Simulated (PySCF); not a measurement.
# Telling isomers of C$_{7}$H$_{9}$ClO$_{3}$ apart by NMR

Computational details: PBE0/pcSseg-1 with gauge-including orbitals, geometry: GFN2-xTB, in PySCF 2.14.0 with density-fitted response routines (non-relativistic, averaged over atoms made equivalent by symmetry, fast rotation or ring inversion, gas phase, one computed conformer).

δ = σ(ref) − σ, references computed at the same level: TMS for 1H (31.72 ppm), 13C (186.93 ppm). Where no couplings were computed, multiplicities follow the n + 1 count of equivalent neighbours, and m marks all less simple cases (inequivalent or close neighbours, rings, F or P nearby). Shifts are as computed. Against solution values, carbons near 30 ppm lie about +3 ppm off and those near 130 ppm about +5 ppm; carbons on Cl a further +6 ppm. Of 1211 compounds with measured shifts, 218 miss one by over three times the rms of a fit or turn the order of signals round; such compounds aren't used in these exercises. Carbons bonded to Cl come out too deshielded.

(1) Tabulate the signals of `C=CCC1(Cl)COC(=O)OC1`, `COC(=O)[C@@H]1OC=CC[C@H]1Cl`, `O=C1OCC[C@@H]([C@@H]2C[C@@H]2Cl)O1` and their relative energies.

(2) What is the quickest way to tell COC(=O)[C@@H]1OC=CC[C@H]1Cl from O=C1OCC[C@@H]([C@@H]2C[C@@H]2Cl)O1?

(3) What is the quickest way to tell C=CCC1(Cl)COC(=O)OC1 from O=C1OCC[C@@H]([C@@H]2C[C@@H]2Cl)O1?

(4) What is the quickest way to tell C=CCC1(Cl)COC(=O)OC1 from COC(=O)[C@@H]1OC=CC[C@H]1Cl?

## Answers

(1) 
```tsv
SMILES	carbon types	δC	δH	E rel. (kcal/mol)
C=CCC1(Cl)COC(=O)OC1	2×C 1×CH 4×CH2	148.7, 140.5, 129.4, 75.9, 63.9, 44.2	6.44 (m, 1H), 5.78 (m, 1H), 5.76 (m, 1H), 4.52 (m, 2H), 4.44 (m, 2H), 2.74 (d, 2H)	0.0
COC(=O)[C@@H]1OC=CC[C@H]1Cl	1×C 4×CH 1×CH2 1×CH3	177.2, 151.3, 101.2, 81.4, 57.9, 52.0, 30.9	6.61 (d, 1H), 4.75 (m, 1H), 4.73 (m, 1H), 4.67 (m, 1H), 4.09 (s, 3H), 2.46 (m, 1H), 2.20 (m, 1H)	0.7
O=C1OCC[C@@H]([C@@H]2C[C@@H]2Cl)O1	1×C 3×CH 3×CH2	149.5, 79.1, 68.5, 39.2, 30.9, 27.1, 14.4	4.55 (m, 1H), 4.42 (m, 1H), 4.30 (m, 1H), 3.32 (m, 1H), 1.90 (m, 1H), 1.60 (m, 1H), 1.26 (m, 1H), 1.07 (m, 1H), 0.22 (m, 1H)	1.1
```

Energies are electronic energies at PBE0/pcSseg-1 on these geometries, without zero-point or thermal terms, each for the one conformer computed, which needn't be the lowest.

(2) Both give the same number of carbon signals, but DEPT or the intensities differ. The first has an alkene carbon bearing oxygen (CH) at 151.3 ppm, the second an sp3 CH2 bonded to O at 68.5 ppm. Their most deshielded carbons lie at 177.2 and 149.5 ppm. In the proton spectra the most deshielded non-exchanging signals are 6.61 (d, 1H) and 4.55 (m, 1H).

(3) Count the carbon signals: 6 against 7. The first has an alkene CH at 140.5 ppm, the second an sp3 CH bonded to O at 79.1 ppm. Their most deshielded carbons lie at 148.7 and 149.5 ppm. In the proton spectra the most deshielded non-exchanging signals are 6.44 (m, 1H) and 4.55 (m, 1H).

(4) Count the carbon signals: 6 against 7. The first has a terminal =CH2 carbon at 129.4 ppm, the second an sp3 CH bonded to Cl at 57.9 ppm. Their most deshielded carbons lie at 148.7 and 177.2 ppm.

Run times: 3 timed runs behind this (PBE0/pcSseg-1 NMR shielding; inputs of 20 atoms) took 50 s to 5.1 min of wall time each, on one thread of Intel Xeon Platinum 8488C or Intel Xeon at 2.5 GHz (where recorded). Some hosts were shared with other jobs.
